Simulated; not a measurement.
Reactions of CH$_{5}$InO$_{2}$S, SMILES `C[O][In]([OH])[SH]`.

Isolated molecules relaxed with PBE0-D4/def2-TZVP; ΔE leaves out vibrations. CCSD(T)/CBS is the MP2 limit (def2-TZVPP, def2-QZVPP) plus CCSD(T) − MP2 in def2-TZVPP, frozen cores. This one scheme is used for every species. DFT in def2-TZVPP. Elements past krypton have def2 core potentials. For Br, In outer-core shells are correlated without core-valence functions, which leaves a few kJ/mol of doubt a bond. Scalar relativity is left out up to krypton. Each species was taken in one conformer, which may not be the lowest.

```tsv
reaction	CCSD(T)/CBS(def2) (kJ/mol)
`C[O][In]([OH])[SH]` + `Cl[Si]Br` → `C[O][In]([OH])[Br]` + `S[Si]Cl`	-21
`C[O][In]([OH])[SH]` + `C=C(F)[SiH3]` → `[OH][In]([F])[SH]` + `C=C([SiH3])OC`	?
`C[O][In]([OH])[SH]` + `[F][In]([F])[O][SiH3]` → `C[O][In]([OH])[O][SiH3]` + `[F][In]([F])[SH]`	-10
`C[O][In]([OH])[SH]` + `B[SiH](N)F` → `C[O][In]([NH2])[SH]` + `B[SiH](O)F`	-21
`C[O][In]([OH])[SH]` + `CO[SiH](Cl)O[SiH3]` → `[OH][In]([SH])[O][SiH3]` + `CO[SiH](Cl)OC`	-6
`C[O][In]([OH])[SH]` + `COCCCl` → `CCOCCCl` + `[OH][In]([OH])[SH]`	?
`C[O][In]([OH])[SH]` + `F[SiH2]N[SiH3]` → `CN([SiH3])[SiH2]F` + `[OH][In]([OH])[SH]`	-22
```

Fill in the missing values. (Estimate.)

The program gave: `C[O][In]([OH])[SH]` + `C=C(F)[SiH3]` → `[OH][In]([F])[SH]` + `C=C([SiH3])OC`: -68.6 kJ/mol; `C[O][In]([OH])[SH]` + `COCCCl` → `CCOCCCl` + `[OH][In]([OH])[SH]`: -77.5 kJ/mol.

Largest T1 diagnostic: 0.017, for `[F][In]([F])[O][SiH3]`.

Wall-clock times of runs on species here (3 to 15 atoms): PBE0-D4/def2-TZVPP single point (21 runs), 0.35 to 14 s each on 2 to 4 threads, plus one NVIDIA H100 GPU for 3 of the runs; PBE0-D4/def2-TZVP vibrational analysis (12 runs), 4.3 s to 6.7 min each on 2 to 4 threads, plus one NVIDIA H100 GPU for 2 of the runs. They ran on various AMD EPYC, Arm Neoverse and Intel Xeon processors (where recorded). Some hosts and some GPUs were shared with other jobs. The program was a development build.
